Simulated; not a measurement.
Compare A (`C[SiH](F)Br`) with its isomer B (`FC([SiH3])Br`).

Program: an electronic-structure code. Geometries: PBE0-D4/def2-TZVP. ΔE: electronic, gas phase. CCSD(T)/CBS is the MP2 limit (def2-TZVPP, def2-QZVPP) plus CCSD(T) − MP2 in def2-TZVPP, frozen cores. Functionals use def2-TZVPP. B3LYP here is the variant with VWN-RPA as its local correlation; programs differ in this. For Br outer-core shells are correlated without core-valence functions, which leaves a few kJ/mol of doubt a bond. Scalar relativity is left out up to krypton.

(1) Which is lower in electronic energy at CCSD(T)/CBS, and by how much? (Best estimate.)

(2) Give E(B) − E(A) in kJ/mol with CCSD/def2-TZVPP, B3LYP-D4, PBE0-D4, ωB97M-V, CCSD(T)/def2-TZVPP, MP2/def2-TZVPP, B2PLYP. (Estimate.)

Largest T1 diagnostic: 0.010.

## Answers

(1) The calculation gave: A, by 411.9 kJ/mol.

(2) The program gave: CCSD/def2-TZVPP 407.7, B3LYP-D4 396.3, PBE0-D4 399.2, ωB97M-V 405.8, CCSD(T)/def2-TZVPP 403.3, MP2/def2-TZVPP 420.2, B2PLYP 405.9. None reverses the order clearly.

From PBE to PBE0 (25 % exact exchange), in def2-TZVPP and without D4, E(B) − E(A) moves by +16.3 kJ/mol.

Wall-clock times of runs on species here (8 atoms): PBE0-D4/def2-TZVPP single point (2 runs), 2.6 s each; PBE0-D4/def2-TZVP vibrational analysis, 1.7 min. They ran on 4 threads of Arm Neoverse V1 or Intel Xeon Platinum 8259CL. The hosts were shared with other jobs. The program was a development build.
